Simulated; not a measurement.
Reaction (formal exchange of groups at a C–Al bond): `[CH3][AlH][SnH2][OH]` + `OB(O)O[SiH3]` → `C[SiH2]OB(O)O` + `[OH][SnH2][AlH2]`

Program: an electronic-structure code. Geometries: PBE0-D4/def2-TZVP. ΔE: electronic, gas phase. CBS: MP2 limit from def2 TZ/QZ plus the TZ coupled-cluster correction, frozen cores. DFT in def2-TZVPP. B3LYP here is the variant with VWN-RPA as its local correlation; programs differ in this. Elements past krypton have def2 core potentials. For Sn outer-core shells are correlated without core-valence functions, which leaves a few kJ/mol of doubt a bond. Each species was taken in one conformer, which may not be the lowest.

`[CH3][AlH][SnH2][OH]`:

```xyz
11

C    -0.747    0.634   -1.938
Al    0.870    0.058   -1.021
Sn    0.735   -0.543    1.571
O    -1.187   -0.218    1.967
H    -1.615    0.642   -1.276
H    -0.964   -0.024   -2.786
H    -0.617    1.640   -2.349
H     2.267   -0.062   -1.774
H     1.622    0.433    2.679
H     1.050   -2.170    2.044
H    -1.415   -0.391    2.883
```

`OB(O)O[SiH3]`:

Z-matrix (Å, degrees):
```
Si
O 1 1.653
H 1 1.484 2 110.7
H 1 1.484 2 110.7 3 121.9
H 1 1.482 2 106.3 3 -119.0
B 2 1.365 1 130.1 3 -60.9
O 6 1.366 2 120.9 1 180.0
O 6 1.365 2 119.4 1 -0.0
H 7 0.960 6 112.1 2 0.0
H 8 0.960 6 112.6 2 180.0
```

`C[SiH2]OB(O)O`:

Z-matrix (Å, degrees):
```
C
Si 1 1.858
H 1 1.092 2 110.3
H 1 1.094 2 110.3 3 119.7
H 1 1.093 2 111.1 3 -120.4
O 2 1.658 1 111.5 3 61.7
H 2 1.487 1 110.7 3 -60.2
H 2 1.485 1 111.0 3 178.8
B 6 1.362 2 131.0 1 -61.0
O 9 1.367 6 119.8 2 2.1
O 9 1.367 6 121.0 2 -178.0
H 10 0.960 9 112.2 6 -179.3
H 11 0.960 9 111.9 6 0.5
```

`[OH][SnH2][AlH2]`:

Cartesian coordinates in Å:
```
O 1.044 -0.182 -1.886
Sn -0.546 -0.376 -0.713
Al 0.131 0.287 1.786
H 1.428 0.697 -1.848
H -1.789 0.595 -1.403
H -0.951 -2.014 -0.983
H 1.358 1.268 2.015
H -0.676 -0.276 3.031
```

Question: Is it downhill or uphill in electronic energy at CCSD(T)/CBS, and by how much? (Estimate.)

Answer: Computed: Nearly level: ΔE = +1.2 kJ/mol.

Question: What do these levels give: PBE0-D4, B3LYP-D4, ωB97X-V, B2PLYP, r2SCAN, PBE0, B3LYP, HF/def2-TZVPP, MP2/def2-TZVPP, SCS-MP2/def2-TZVPP, CCSD/def2-TZVPP, MP2/CBS(def2)? (Best estimate.)

Answer: the program gave: PBE0-D4 -0.9, B3LYP-D4 0.9, ωB97X-V -1.2, B2PLYP 2.4, r2SCAN 0.7, PBE0 0.3, B3LYP 3.0, HF/def2-TZVPP -1.2, MP2/def2-TZVPP 2.5, SCS-MP2/def2-TZVPP 2.0, CCSD/def2-TZVPP 0.4, MP2/CBS(def2) 3.1 kJ/mol.

Largest T1 diagnostic among the species: 0.014.

Wall-clock times of runs on species here (8 to 13 atoms): PBE0-D4/def2-TZVPP single point (4 runs), 2.5 to 3.3 s each on 2 to 4 threads, plus one NVIDIA H100 GPU for one of the runs; wB97X-V/def2-TZVPP single point (4 runs), 6 to 10 s each on 2 to 4 threads, plus one NVIDIA H100 GPU for one of the runs; PBE0-D4/def2-TZVP relaxation (4 runs), 16 s to 2.5 min each on 2 to 4 threads, plus one NVIDIA H100 GPU for one of the runs; PBE0-D4/def2-TZVP vibrational analysis (2 runs), 1.9 to 2 min each on 2 to 4 threads. They ran on AMD EPYC 7R13 or Arm Neoverse V1. The hosts and some GPUs were shared with other jobs. The program was a development build.
